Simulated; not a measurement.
Relaxation of a periodic cell of 22 atoms, B9H3N10 (surface hBN monolayer, adsorbate NH3), to a largest force component of 0.03 eV/Å in at most 60 steps.

The calculation used DFT PBE-D3(BJ), scalar-relativistic, plane waves, PAW. Settings: cutoff 420 eV, k mesh 2x2x1, gaussian smearing 0.05 eV, no spin polarisation.

```xyz
22
Lattice="7.5300 0.0000 0.0000 -3.7650 6.5212 0.0000 0.0000 0.0000 11.0000" Properties=species:S:1:pos:R:3
B 0.000 0.000 1.000
N 1.255 0.725 1.000
B -1.255 2.174 1.000
N 0.000 2.898 1.000
B -2.510 4.347 1.000
N -1.255 5.072 1.000
B 2.510 0.000 1.000
N 3.765 0.725 1.000
B 1.255 2.174 1.000
N 2.510 2.898 1.000
B 0.000 4.347 1.000
N 1.255 5.072 1.000
B 5.020 0.000 1.000
N 6.275 0.725 1.000
B 3.765 2.174 1.000
N 5.020 2.898 1.000
B 2.510 4.347 1.000
N 3.765 5.072 1.000
N 2.775 3.136 2.400
H 3.241 2.320 2.780
H 3.246 3.946 2.780
H 1.839 3.143 2.780
```

Task: Where does it end, and by what steps?

Result: It converged. The force dipped under the threshold on the way, but the program's further checks kept it going. Limits of this set-up: slab without dipole correction. After 28 steps the energy has fallen by 9.984 eV; H21 moved furthest, 2.12 Å. The start is strongly strained (largest force component 12 eV/Å), so its close contacts needn't be bonds. Parted: N10–N19.

```csv
step,energy less start (eV),largest force component (eV/Å),accepted
0,0.0000,11.894,yes
1,-3.4528,11.816,yes
2,-6.9876,6.310,yes
3,-8.4639,2.111,yes
4,-8.9961,1.345,yes
5,-9.3281,0.862,yes
6,-9.5701,0.527,yes
7,-9.7469,0.705,yes
8,-9.8626,0.197,yes
9,-9.9337,0.128,yes
10,-9.9630,0.043,yes
11,-9.9687,0.066,yes
12,-9.9530,0.815,no
13,-9.9740,0.025,yes
14,-9.9754,0.177,yes
15,-9.9771,0.032,yes
16,-9.9777,0.007,yes
17,-9.9669,0.610,no
18,-9.9783,0.058,yes
19,-9.9784,0.158,yes
20,-9.9794,0.049,yes
21,-9.9801,0.045,yes
22,-9.9736,0.508,no
23,-9.9794,0.189,no
24,-9.9805,0.009,yes
25,-9.9815,0.101,yes
26,-9.9817,0.200,yes
27,-9.9832,0.048,yes
28,-9.9839,0.006,yes
```

```xyz
22
Lattice="7.5300 0.0000 0.0000 -3.7650 6.5212 0.0000 0.0000 0.0000 11.0000" Properties=species:S:1:pos:R:3
B 0.013 -0.103 0.698
N 1.269 0.623 0.702
B -1.241 2.071 0.709
N 0.014 2.797 0.709
B -2.498 4.248 0.697
N -1.241 4.970 0.700
B 2.523 -0.102 0.700
N 3.779 0.623 0.702
B 1.269 2.072 0.702
N 2.524 2.797 0.700
B 0.015 4.247 0.701
N 1.268 4.971 0.690
B 5.034 -0.103 0.701
N 6.288 0.623 0.703
B 3.778 2.072 0.700
N 5.033 2.797 0.710
B 2.524 4.248 0.703
N 3.779 4.971 0.682
N 2.697 3.848 3.886
H 3.426 3.232 3.522
H 2.905 3.985 4.877
H 1.830 3.308 3.847
```

Whether the end is a true minimum wasn't checked by a vibrational analysis.

Time of the run: 3.2 min on 1 thread of Arm Neoverse V1, on a shared host, peak memory 0.64 GiB.
